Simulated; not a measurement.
Species: C$_{8}$H$_{12}$O, SMILES `O=C[C@H]1[C@H]2CC[C@@H]1CC2` (O–C–C–C torsion 1°) (charge 0, multiplicity 1).

Problem. Give a relaxed geometry from CAM-B3LYP-D3(BJ)/def2-SVP run with an electronic-structure code.

Solution. This is not unique; one that fits is the end point of this relaxation, one of several conformers (outside a Z-matrix the atoms follow the SMILES, hydrogens last).
Cartesian coordinates (Å) in one orientation:
```xyz
21

O     -2.681     1.145     0.576
C     -1.848     1.397    -0.253
C     -0.387     1.063    -0.155
C      0.092     0.322     1.102
C     -0.597    -1.048     0.963
C     -0.622    -1.281    -0.574
C      0.097    -0.040    -1.129
C      1.586    -0.125    -0.753
C      1.585     0.144     0.780
H     -2.135     1.928    -1.199
H      0.165     2.003    -0.336
H     -0.111     0.826     2.056
H     -1.613    -1.012     1.374
H     -0.041    -1.829     1.501
H     -1.654    -1.338    -0.949
H     -0.116    -2.209    -0.879
H     -0.084     0.146    -2.197
H      2.011    -1.105    -1.016
H      2.170     0.635    -1.292
H      2.151     1.056     1.021
H      2.031    -0.677     1.358
```
